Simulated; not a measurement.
Computed with an electronic-structure code on PBE0-D4/def2-TZVP structures; ΔE is electronic, products minus reactants. CCSD(T)/CBS is the MP2 limit (def2-TZVPP, def2-QZVPP) plus CCSD(T) − MP2 in def2-TZVPP, frozen cores. Functionals use def2-TZVPP. B3LYP here is the variant with VWN-RPA as its local correlation; programs differ in this. One conformer a species, not always the lowest.

Consider the ligand exchange at the Si–C bond: `O[SiH2]C[Si](O)(O)O` + `OCF` → `O[SiH2]OCF` + `C[Si](O)(O)O`.

```tsv
level	ΔE (kcal/mol)	difference from CCSD(T)/CBS
PBE-D4	-15.9	3.2
r2SCAN-D4	-18.5	0.6
PBE0-D4	-16.6	2.5
B3LYP-D4	-19.4	-0.3
ωB97X-V	-19.0	0.1
B2PLYP	-21.0	-1.9
PBE	-17.2	1.9
r2SCAN	-18.9	0.2
PBE0	-17.8	1.3
HF/def2-TZVPP	-25.2	-6.1
MP2/def2-TZVPP	-19.3	-0.2
CCSD/def2-TZVPP	-20.0	-0.9
CCSD(T)/def2-TZVPP	-19.1	0.0
HF/def2-QZVPP	-25.6	-6.5
MP2/def2-QZVPP	-19.5	-0.4
MP2/CBS(def2)	-19.4	-0.3
CCSD(T)/CBS	-19.1	0
```

Largest T1 diagnostic among the species: 0.012.

In def2-TZVPP, CCSD(T) changes the Hartree–Fock value by +6.1 kcal/mol (the triples alone add +0.9 kcal/mol) and MP2 changes it by +5.9 kcal/mol. The D4 term adds +2.1 kcal/mol with B3LYP and +1.2 kcal/mol with PBE0; it sums over pairs of atoms, weighted by their polarisabilities, and B3LYP, whose exchange is more repulsive, gets the larger term.

CCSD(T)/CBS has its own doubt, a few kJ/mol and more with outer-core shells, so smaller differences from it don't rank the levels.

Wall times of runs on species here (6 to 15 atoms): PBE-D4/def2-TZVPP single point (4 runs), 0.85 to 7 s each on 2 to 4 threads, plus one NVIDIA H100 GPU for one of the runs; PBE0-D4/def2-TZVP vibrational analysis (2 runs), 24 to 68 s each on 2 to 4 threads. They ran on AMD EPYC 7R13 or Arm Neoverse N1 (where recorded). Some hosts and some GPUs were shared, and the program was a development build.
